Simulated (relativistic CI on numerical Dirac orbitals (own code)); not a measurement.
# Slater and spin-orbit integrals, U VII

These numbers are calculated, not measured: Dirac-Coulomb-Breit CI, separate exchange-only KLI orbitals for each configuration, model QED (radiative potential, 1s self-energy scaled to tabulated hydrogen-like ionisation energies), unscaled Slater integrals (own radial code, finite nucleus).

Slater integrals F^k, G^k are unscaled and averaged over j, outside the closed core [Xe] 4f14 5d10; ζ comes from projecting the Hamiltonian with its Breit term on Σ l·s of the shell.

- 6s²6p⁵5f: ζ(6p) = 60294, F^2(6p,5f) = 62104, G^2(6p,5f) = 41500, G^4(6p,5f) = 31152, ζ(5f) = 2083.3 cm⁻¹; <r>(6p) = 1.646, <r^2>(6p) = 3.018, <r>(5f) = 1.243, <r^2>(5f) = 1.804 (bohr units).
- 6s²6p⁵6d: ζ(6p) = 62552, F^2(6p,6d) = 53666, G^1(6p,6d) = 59472, G^3(6p,6d) = 38291, ζ(6d) = 4008.6 cm⁻¹; <r>(6p) = 1.626, <r^2>(6p) = 2.944, <r>(6d) = 2.074, <r^2>(6d) = 4.798 (bohr units).
- 6s²6p⁵6f: ζ(6p) = 64059, F^2(6p,6f) = 25406, G^2(6p,6f) = 7855, G^4(6p,6f) = 6181.3, ζ(6f) = 307.74 cm⁻¹; <r>(6p) = 1.617, <r^2>(6p) = 2.913, <r>(6f) = 3.164, <r^2>(6f) = 11.21 (bohr units).

In this model ζ of a weakly bound d, f or g electron outside closed shells comes out too small, for d by up to a factor of two or three and at times with the wrong sign; that of an outer p electron is too small as well.

Averages of the first 10 configurations, taken without configuration mixing, which lowers the lowest level and can move excited configurations by several eV; other configurations of the list can lie among them:

```json
{"Configuration": "6s²6p⁶", "Parity": "even", "States": "1", "Average energy above the lowest level (eV)": "0.1"}
{"Configuration": "6s²6p⁵5f", "Parity": "even", "States": "84", "Average energy above the lowest level (eV)": "17.2"}
{"Configuration": "6s²6p⁵6d", "Parity": "odd", "States": "60", "Average energy above the lowest level (eV)": "31.2"}
{"Configuration": "6s²6p⁵6f", "Parity": "even", "States": "84", "Average energy above the lowest level (eV)": "56.6"}
{"Configuration": "6s6p⁶6d", "Parity": "even", "States": "20", "Average energy above the lowest level (eV)": "62.4"}
{"Configuration": "6s²6p⁵7s", "Parity": "odd", "States": "12", "Average energy above the lowest level (eV)": "38.4"}
{"Configuration": "6s²6p⁵6g", "Parity": "odd", "States": "108", "Average energy above the lowest level (eV)": "73.1"}
{"Configuration": "6s²6p⁵7p", "Parity": "even", "States": "36", "Average energy above the lowest level (eV)": "47.5"}
{"Configuration": "6s6p⁶5f", "Parity": "odd", "States": "28", "Average energy above the lowest level (eV)": "47.7"}
{"Configuration": "6s6p⁶6f", "Parity": "odd", "States": "28", "Average energy above the lowest level (eV)": "88.3"}
```

The calculation behind this took 2.2 s of wall time on one thread of Intel Xeon 6975P-C (Granite Rapids). The host was shared with other jobs, which can slow a run.
